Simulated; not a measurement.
Es LIX, configuration [Kr] 4d5. Method: non-relativistic Kohn-Sham, PBE, spin-polarised, spherical densities, point nucleus; open shells are filled with parallel spins first (spin-orbit coupling, left out, can overturn this in heavy ions); relativity is left out, which matters for an element this heavy; computed with a radial shooting solver on a logarithmic mesh with Libxc functionals.

Unscreened Slater integrals over Kohn-Sham orbitals (cm^-1). They are taken over the spin-up orbitals. Empty in this configuration: 5s.

integral     value
F0(4d,4d)   695220
F2(4d,4d)   354700
F4(4d,4d)   242400
F0(4d,4p)   676920
F2(4d,4p)   344870
G1(4d,4p)   411720
G3(4d,4p)   268400
F0(4d,4s)   670210
G2(4d,4s)   310580
F0(4d,3d)   884580
F2(4d,3d)   271470
F4(4d,3d)   138020
G0(4d,3d)    83451
G2(4d,3d)   109000
G4(4d,3d)    86937
F0(4d,5s)   467660
G2(4d,5s)    47172
F0(4p,4p)   662830
F2(4p,4p)   345240
F0(4p,4s)   656710
G1(4p,4s)   439170
F0(4p,3d)   842090
F2(4p,3d)   240960
G1(4p,3d)    77302
G3(4p,3d)    78312
F0(4p,5s)   462820
G1(4p,5s)    47841
F0(4s,4s)   651320
F0(4s,3d)   825550
G2(4s,3d)    72439
F0(4s,5s)   460850
G0(4s,5s)    35406
F0(3d,3d)  1566400
F2(3d,3d)   810190
F4(3d,3d)   524160
F0(3d,5s)   528520
G2(3d,5s)    26295
F0(5s,5s)   389430

Derived for the open shells (J is the average intra-shell exchange parameter used in DFT+U). 4d: Racah B = F2/49 - 5 F4/441 = 4490 cm^-1, C = 35 F4/441 = 19240 cm^-1, C/B = 4.28, F4/F2 = 0.683, J = (F2 + F4)/14 = 42650 cm^-1.

The calculation behind this took 0.2 s of wall time on one thread (processor not recorded).
